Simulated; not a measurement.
**FGeH5Si2: structure from calculated spectroscopic constants**

These gas-phase data were calculated for one isomer of FGeH5Si2 at PBE0-D3(BJ)/pcseg-1 (harmonic, unscaled wavenumbers; equilibrium rotational constants with average atomic masses):

| Item | Value |
| --- | --- |
| rotational constants | 4.06, 1.44, 1.093 GHz |
| all wavenumbers above 1500 cm⁻¹ | 2241, 2230, 2214, 2206, 2199 |

Candidates:

(1) `F[SiH2][Ge][SiH3]`, a singlet
(2) `F[SiH2][SiH2][GeH]`, a singlet

Question: Assign the data to one candidate and say why.

Answer: Candidate (1). 5 modes lie between 2000 and 2380 cm⁻¹, one for each Si–H bond, while (2) has 4.

The same quantities for all candidates:

```tsv
	rotational constants (GHz)	wavenumbers above 1500 cm⁻¹	E above the lowest, PBE0-D3(BJ)/pcseg-1 (kcal/mol)
(1)	4.06, 1.44, 1.093	2241, 2230, 2214, 2206, 2199	0.0
(2)	3.781, 1.855, 1.301	2275, 2259, 2237, 2224, 1907	0.8
```

Harmonic stretches to hydrogen usually lie a few per cent above observed fundamentals. Each candidate is one conformer. Programs: an electronic-structure code.

Cost: 4 timed runs behind this (inputs of 9 atoms) needed 53 s to 2.6 min of wall time each, on 2 threads of Intel Xeon Platinum 8259CL (Skylake/Cascade Lake). The hosts were shared with other jobs. The program was a development build.
